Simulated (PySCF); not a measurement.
Broadened absorption spectrum of C3H12OSi2

Species: C3H12OSi2.
Bonds: C1–C2, C2–C3, C3–Si4, Si4–O5, O5–Si6. Hydrogens: H7, H8, H9 on C1; H10, H11 on C2; H12, H13 on C3; H14, H15 on Si4; H16, H17, H18 on Si6.

Theory: TDDFT CAM-B3LYP/def2-SVPD, vertical, gas phase, core orbitals frozen in the response (PySCF 2.14.0, density-fitted response routines). One conformer (not necessarily the lowest) at the GFN2-xTB geometry, without solvent, vibrations or thermal averaging. Torsions of this conformer, `[CH3:1][CH2:2][CH2:3][SiH2:4][O:5][SiH3:6]`: C1–C2–C3–Si4 -64°, C2–C3–Si4–O5 -167°, C3–Si4–O5–Si6 -23°.

Broadening: Gaussians 0.5 eV wide at half height, area fixed by f = 4.319×10⁻⁹ ∫ε dν̃. The width is an assumption, not a result. The curve ends short of the highest state used, and states not computed would add to its high-energy end.

λ (nm), ε (L mol⁻¹ cm⁻¹) and a bar:
```
    156.4       1206 ##############################
    158.0        652 ################
    159.7        388 ##########
    161.3        311 ########
    162.9        323 ########
    164.6        390 ##########
    166.2        473 ############
    167.9        551 ##############
    169.5        590 ###############
    171.2        578 ##############
    172.8        521 #############
    174.5        427 ###########
    176.1        327 ########
    177.8        228 ######
    179.4        151 ####
    181.1         92 ##
    182.7         54 #
    184.3         30 #
    186.0         15 
    187.6          8 
    189.3          3 
    190.9          2 
    192.6          1 
    194.2          0
```

(1) Locate the maxima and give the states behind the curve.

(2) Coming from long wavelengths, where does ε first pass 100 L mol⁻¹ cm⁻¹?

Answers

(1) 170 nm (7.29 eV), ε about 590, made up of S1 (14%) and S2 (83%) (ε in L mol⁻¹ cm⁻¹; maxima over ε = 5, shares over 10%). At its high-energy end, 7.93 eV, the curve is still rising (ε about 1200, from S4, S6 and S7). The states used: S1 7.13 eV (f 0.0021); S2 7.31 eV (f 0.0092); S3 7.73 eV (f 0.0022); S4 8.04 eV (f 0.0028); S5 8.31 eV (f 0.0097); S6 8.33 eV (f 0.073); S7 8.45 eV (f 0.074); S8 8.53 eV (f 0.039).

(2) At about 181 nm (6.86 eV), 0.28 eV below S1.

The run took 37 s wall on x86-64 server, one thread (shared host).
